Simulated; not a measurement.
The plutonium ion Pu86+, configuration [He] 2s2 2p4 (the NIST ground configuration). Calculated with a radial shooting solver on a logarithmic mesh with Libxc functionals: non-relativistic Kohn-Sham, LB94 model potential, spin-polarised, spherical densities, point nucleus; open shells are filled with parallel spins first (spin-orbit coupling, left out, can overturn this in heavy ions); relativity is left out, which matters for an element this heavy.

Normalised radial functions P(r) = r R(r), r in bohr:

r,1s up
0.001151,1.8737
0.001267,2.0402
0.001395,2.2190
0.001535,2.4105
0.00169,2.6151
0.00186,2.8329
0.002048,3.0639
0.002254,3.3079
0.002461,3.5425
0.002709,3.8097
0.002982,4.0874
0.003283,4.3741
0.003613,4.6676
0.003977,4.9652
0.004378,5.2637
0.004819,5.5590
0.005305,5.8466
0.005839,6.1208
0.006428,6.3758
0.007075,6.6046
0.007788,6.7999
0.008573,6.9542
0.009437,7.0597
0.01039,7.1086
0.01143,7.0942
0.01259,7.0105
0.01385,6.8531
0.01525,6.6199
0.01679,6.3114
0.01848,5.9310
0.02034,5.4859
0.02239,4.9864
0.02465,4.4462
0.02713,3.8818
0.02986,3.3113
0.03287,2.7534
0.03618,2.2263
0.03983,1.7453
0.04384,1.3227
0.04826,0.9656
0.0527,0.6981
0.05801,0.4694
0.06386,0.3005
0.07029,0.1822
0.07737,0.1041
0.08517,0.0557
0.09375,0.0277
0.1032,0.0127
0.1136,0.0054
0.125,0.0021
0.1376,0.0007
0.1515,0.0002
0.1668,0.0001
0.1836,0.0000
0.2021,0.0000
0.2224,0.0000

1s up: eigenvalue -114949 eV, 0 radial nodes, <r> = 0.0161 bohr, 90 % of the charge inside 0.0285 bohr.

Run time: the calculation behind this took 0.12 s on one thread (processor not recorded).
